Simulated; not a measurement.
`COc1ccc(-c2cc3sc(-c4cc5sc(-c6cc7sc(-c8cc9sc(-c%10cc%11sc(-c%12cc%13sc(-c%14ccc(C(F)=C(F)F)cc%14)cc%13s%12)cc%11s%10)cc9s8)cc7s6)cc5s4)cc3s2)cc1` with charge -1. The state is a doublet with charge -1. Geometry PBE-D4/def2-SVP, that of the neutral singlet; atoms count from 1.

```xyz
90

C    15.509  -18.034    3.029
O    14.098  -18.149    3.007
C    13.360  -17.026    2.803
C    13.898  -15.737    2.598
C    13.042  -14.646    2.403
C    11.636  -14.795    2.395
C    10.758  -13.646    2.183
C    11.084  -12.381    1.695
C     9.956  -11.527    1.639
S     9.679   -9.882    1.137
C     7.954  -10.009    1.521
C     7.089   -8.878    1.311
C     7.409   -7.617    0.797
C     6.278   -6.769    0.746
S     5.989   -5.129    0.235
C     4.273   -5.254    0.654
C     3.402   -4.126    0.458
C     3.706   -2.867   -0.069
C     2.573   -2.020   -0.089
S     2.268   -0.380   -0.591
C     0.567   -0.504   -0.117
C    -0.311    0.623   -0.282
C    -0.022    1.891   -0.794
C    -1.160    2.731   -0.787
S    -1.486    4.372   -1.272
C    -3.175    4.235   -0.762
C    -4.078    5.348   -0.908
C    -5.473    5.333   -0.804
C    -6.024    6.619   -0.999
S    -7.638    7.275   -1.011
C    -7.023    8.896   -1.375
C    -7.947    9.988   -1.527
C    -9.344    9.955   -1.486
C    -9.905   11.239   -1.678
S   -11.520   11.881   -1.741
C   -10.913   13.519   -2.026
C   -11.847   14.629   -2.178
C   -13.241   14.415   -2.325
C   -14.137   15.473   -2.465
C   -13.676   16.814   -2.469
C   -14.550   17.975   -2.606
F   -13.937   19.184   -2.603
C   -15.902   18.018   -2.732
F   -16.589   19.140   -2.846
F   -16.688   16.949   -2.756
C   -12.284   17.035   -2.327
C   -11.395   15.972   -2.183
C    -9.518   13.549   -2.065
C    -8.955   12.266   -1.869
S    -7.336   11.627   -1.804
C    -5.629    8.912   -1.476
C    -5.073    7.629   -1.263
S    -3.460    6.971   -1.247
C    -3.464    2.965   -0.253
C    -2.328    2.124   -0.274
S    -2.008    0.482    0.208
C     0.264   -1.767    0.402
C     1.395   -2.613    0.416
S     1.698   -4.250    0.924
C     3.955   -6.516    1.165
C     5.085   -7.362    1.215
S     5.373   -9.001    1.730
C     7.625  -11.274    2.014
C     8.755  -12.123    2.079
S     9.037  -13.765    2.578
C    11.119  -16.101    2.600
C    11.958  -17.193    2.803
H    15.857  -17.351    3.836
H    15.903  -19.049    3.223
H    15.911  -17.670    2.056
H    14.983  -15.569    2.600
H    13.485  -13.648    2.272
H    12.096  -12.104    1.373
H     8.423   -7.343    0.478
H     4.710   -2.592   -0.417
H     0.976    2.178   -1.150
H    -6.050    4.418   -0.616
H    -9.915    9.030   -1.327
H   -13.634   13.386   -2.341
H   -15.206   15.252   -2.577
H   -11.904   18.066   -2.322
H   -10.325   16.190   -2.055
H    -8.941   14.464   -2.244
H    -5.056    9.822   -1.701
H    -4.452    2.685    0.133
H    -0.739   -2.044    0.752
H     2.941   -6.793    1.483
H     6.604  -11.554    2.308
H    10.029  -16.262    2.585
H    11.552  -18.203    2.959
```

Single mean-field runs in def2-SVP are fitted with def2-universal-jkfit.

Question: Estimate the Mulliken populations of the heavy atoms from the PBE0/def2-SVP orbitals of the program.

Answer: 
```tsv
atom	charge (e)	spin (α − β)
C1	0.10	0.00
O2	-0.35	0.00
C3	0.20	0.02
C4	-0.10	-0.01
C5	-0.05	0.02
C6	0.06	-0.01
C7	-0.12	0.05
C8	-0.02	-0.02
C9	-0.07	0.03
S10	0.11	0.01
C11	-0.09	-0.02
C12	-0.11	0.07
C13	-0.04	-0.02
C14	-0.06	0.03
S15	0.11	0.02
C16	-0.09	0.00
C17	-0.11	0.06
C18	-0.04	0.01
C19	-0.06	0.01
S20	0.11	0.02
C21	-0.10	0.03
C22	-0.10	0.04
C23	-0.05	0.03
C24	-0.06	0.00
S25	0.11	0.02
C26	-0.11	0.04
C27	-0.11	0.03
C28	-0.03	0.04
C29	-0.06	-0.01
S30	0.10	0.02
C31	-0.11	0.06
C32	-0.09	0.00
C33	-0.06	0.05
C34	-0.05	-0.02
S35	0.10	0.01
C36	-0.13	0.06
C37	0.07	-0.01
C38	-0.06	0.03
C39	-0.03	-0.02
C40	-0.05	0.05
C41	0.18	-0.02
F42	-0.22	0.00
C43	0.32	0.04
F44	-0.16	0.00
F45	-0.17	0.00
C46	-0.03	-0.02
C47	-0.04	0.03
C48	-0.03	-0.02
C49	-0.07	0.03
S50	0.11	0.02
C51	-0.04	0.01
C52	-0.06	0.01
S53	0.12	0.02
C54	-0.03	0.02
C55	-0.06	0.00
S56	0.10	0.02
C57	-0.05	0.04
C58	-0.05	-0.01
S59	0.11	0.02
C60	-0.05	0.05
C61	-0.05	-0.02
S62	0.11	0.01
C63	-0.05	0.06
C64	-0.05	-0.03
S65	0.11	0.00
C66	-0.05	0.02
C67	-0.04	-0.01
```
Mulliken values depend strongly on the basis.

Question: Where does the spin sit?

Answer: Summed by element: C 0.79, O 0.00, S 0.22, F 0.00, H -0.02, of 1 unpaired in all. Largest on single atoms: C12 0.07, C36 0.06, C63 0.06.

Question: And the Mayer bond orders between heavy atoms (over 0.3, the first 40 of 80)?

Answer: C1–O2 0.95 (1.42 Å); O2–C3 1.10 (1.36 Å); C3–C4 1.30 (1.41 Å); C3–C67 1.35 (1.41 Å); C4–C5 1.39 (1.40 Å); C5–C6 1.37 (1.41 Å); C6–C7 1.11 (1.46 Å); C6–C66 1.31 (1.42 Å); C7–C8 1.51 (1.39 Å); C7–S65 1.09 (1.77 Å); C8–C9 1.29 (1.42 Å); C9–S10 1.06 (1.74 Å); C9–C64 1.40 (1.41 Å); S10–C11 1.09 (1.77 Å); C11–C12 1.24 (1.44 Å); C11–C63 1.46 (1.40 Å); C12–C13 1.45 (1.40 Å); C12–S62 1.08 (1.77 Å); C13–C14 1.33 (1.41 Å); C14–S15 1.06 (1.74 Å); C14–C61 1.38 (1.41 Å); S15–C16 1.08 (1.77 Å); C16–C17 1.26 (1.44 Å); C16–C60 1.43 (1.40 Å); C17–C18 1.43 (1.40 Å); C17–S59 1.07 (1.77 Å); C18–C19 1.34 (1.41 Å); C19–S20 1.06 (1.74 Å); C19–C58 1.37 (1.41 Å); S20–C21 1.07 (1.77 Å); C21–C22 1.27 (1.44 Å); C21–C57 1.43 (1.40 Å); C22–C23 1.43 (1.40 Å); C22–S56 1.07 (1.77 Å); C23–C24 1.34 (1.41 Å); C24–S25 1.06 (1.74 Å); C24–C55 1.36 (1.41 Å); S25–C26 1.07 (1.77 Å); C26–C27 1.23 (1.44 Å); C26–C54 1.45 (1.40 Å).
